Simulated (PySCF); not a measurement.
A PySCF script (with the pyscf-properties extension) for the NMR shieldings of `C[C@]1(CF)C[SiH2][Se]1`, C4H9FSeSi, on a GFN2-xTB geometry:

```python
import basis_set_exchange as bse
import numpy as np
from pyscf import gto, dft
from pyscf.prop import nmr

atoms = """
C    -0.809439    1.447547   -0.725882
C    -0.323240    0.054009   -0.382846
C    -1.486118   -0.881216   -0.095378
F    -2.170761   -0.467326    1.023094
C     0.736974    0.039264    0.735631
Si    2.211490   -0.696651   -0.216411
Se    0.702033   -0.756516   -1.947917
H    -1.460761    1.422345   -1.598731
H     0.033118    2.101471   -0.942503
H    -1.367841    1.855466    0.116616
H    -2.200597   -0.889908   -0.925565
H    -1.138625   -1.900280    0.106179
H     0.401453   -0.561814    1.580173
H     0.909554    1.044746    1.116338
H     2.639652   -2.026665    0.205697
H     3.315509    0.224472   -0.469426
"""
names = dict.fromkeys(["C", "F", "Si", "Se", "H"], "pcSseg-1")
basis = {el: gto.basis.parse(bse.get_basis(n, elements=[el], fmt="nwchem")) for el, n in names.items()}
mol = gto.M(atom=atoms, basis=basis, charge=0, verbose=0)
mf = dft.RKS(mol, xc="PBE0")
mf.grids.level = 2
mf.grids.alignment = dft.numint.BLKSIZE   # the property module wants whole blocks of grid points
mf.conv_tol = 1e-9
mf.kernel()

calc = nmr.RKS(mf)   # GIAO
C = mf.mo_coeff
Co = C[:, mf.mo_occ > 0]
resp = mf.gen_response(singlet=True, hermi=2)
def vind(x):   # induced exchange potential for any number of trial vectors
    d = np.einsum("pi,xij,qj->xpq", C, 2 * x.reshape(-1, C.shape[1], Co.shape[1]), Co, optimize=True)
    return np.einsum("xpq,pi,qj->xij", resp(d - d.transpose(0, 2, 1)), C, Co, optimize=True).ravel()
mo1, _ = nmr.rhf.solve_mo1(calc, with_cphf=vind)
sigma = calc.kernel(mo1)
for i, s in enumerate(sigma):   # ppm
    print("%2d %-2s %9.2f" % (i, mol.atom_pure_symbol(i), np.trace(s) / 3))
```

**Question.** What are the results?

**Answer.** 
```
 0 C     151.61
 1 C     127.72
 2 C      93.03
 3 F     399.81
 4 C     162.91
 5 Si    398.15
 6 Se   1747.72
 7 H      30.40
 8 H      29.44
 9 H      29.67
10 H      27.31
11 H      26.55
12 H      29.27
13 H      29.84
14 H      26.45
15 H      26.35
```

These numbers come from an equivalent density-fitted implementation of the same equations, which agrees with the script to about 0.01 ppm for H and up to a few tenths of a ppm for heavy atoms, so last digits may differ.

Relativistic effects, spin–orbit coupling among them, are left out; they matter for Se and for the light atoms bonded to it.

Size and cost of the density-fitted run: 195 basis functions, 41 s wall time on 1 thread of an Arm Neoverse V2, shared host; peak memory 0.91 GiB.
